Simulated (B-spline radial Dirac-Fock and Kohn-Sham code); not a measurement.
**X-ray form factors of francium in several charge states**

Method: relativistic Hartree-Fock (Dirac-Fock) wave functions, averaged over the configuration. Computed with a radial atomic solver.

Configurations: Fr¹³⁺ [Xe] 4f14 5d6; Fr¹⁷⁺ [Xe] 4f14 5d2; Fr²¹⁺ [Kr] 4d10 4f14 5s2 5p4; Fr²⁵⁺ [Kr] 4d10 4f14 5s2; Fr²⁷⁺ [Kr] 4d10 4f14. The first column is f₀ of Fr¹³⁺, the others are differences from it.

```
s (Å⁻¹)   Fr¹³⁺  Δ Fr¹⁷⁺  Δ Fr²¹⁺  Δ Fr²⁵⁺  Δ Fr²⁷⁺
      0  74.000   -4.000   -8.000  -12.000  -14.000
   0.05  73.676   -3.917   -7.853  -11.802  -13.781
    0.1  72.723   -3.676   -7.425  -11.224  -13.142
   0.15  71.194   -3.301   -6.753  -10.312  -12.132
    0.2  69.175   -2.827   -5.896   -9.138  -10.827
   0.25  66.768   -2.297   -4.922   -7.788   -9.319
    0.3  64.086   -1.752   -3.902   -6.355   -7.708
   0.35  61.240   -1.233   -2.906   -4.927   -6.089
    0.4  58.332   -0.769   -1.988   -3.581   -4.546
   0.45  55.448   -0.382   -1.191   -2.375   -3.146
    0.5  52.652   -0.081   -0.539   -1.349   -1.935
    0.6  47.491   +0.265   +0.309   +0.100   -0.161
    0.7  43.005   +0.339   +0.627   +0.796   +0.777
    0.8  39.159   +0.259   +0.590   +0.930   +1.059
    0.9  35.831   +0.125   +0.383   +0.736   +0.929
      1  32.899   +0.005   +0.145   +0.413   +0.606
    1.1  30.269   -0.074   -0.048   +0.098   +0.248
    1.2  27.889   -0.110   -0.168   -0.140   -0.052
    1.4  23.801   -0.094   -0.214   -0.335   -0.361
    1.6  20.575   -0.041   -0.133   -0.271   -0.353
```
